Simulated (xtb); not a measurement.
xtb input:

```bash
xtb mol.xyz --gfn 2 --sp --chrg 1 --uhf 1
```
mol.xyz:
```
4

B     -0.00000000    -0.00000000    -0.73477070
N      0.00000000     0.00000000     0.57007214
H     -0.00000000    -0.00000000    -1.90320192
H      0.00000000     0.00000000     1.58655045
```

**Question.** What final total energy does it print?

**Answer.** -4.57198 Eh (GFN2-xTB).
